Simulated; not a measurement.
Isolated molecules relaxed with PBE0-D4/def2-TZVP; ΔE leaves out vibrations. CCSD(T)/CBS adds triple-zeta CCSD(T) − MP2 to the extrapolated MP2 energy (def2 sets, frozen cores). This one scheme is used for every species. Functionals use def2-TZVPP. B3LYP here is the variant with VWN-RPA as its local correlation; programs differ in this. For Se outer-core shells are correlated without core-valence functions, which leaves a few kJ/mol of doubt a bond. Scalar relativity is left out up to krypton. One conformer a species, not always the lowest.

Consider the redistribution: `CO[SiH](F)[Se]C` + `O[Si]Cl` → `C[Se][SiH](O)F` + `CO[Si]Cl`.

```csv
level,ΔE (kJ/mol)
B3LYP-D4,-10.2
B2PLYP,-10.0
r2SCAN,-10.6
PBE0,-9.5
HF/def2-TZVPP,-6.2
MP2/def2-TZVPP,-9.5
SCS-MP2/def2-TZVPP,-9.0
CCSD(T)/def2-TZVPP,-8.5
```

Task: What does CCSD(T)/CBS give? (Best estimate.)

Result: The calculation gave: -8.2 kJ/mol. The listed levels differ from it by -2.0, -1.8, -2.4, -1.3, 2.0, -1.3, -0.8, -0.3 kJ/mol.

Largest T1 diagnostic among the species: 0.014.

CCSD(T)/CBS has its own doubt, a few kJ/mol and more with outer-core shells, so smaller differences from it don't rank the levels.

Wall-clock times of runs on species here: PBE0-D4/def2-TZVP vibrational analysis (2 runs), 26 to 85 s each. They ran on 2 threads (processor not recorded). Development build of the program.
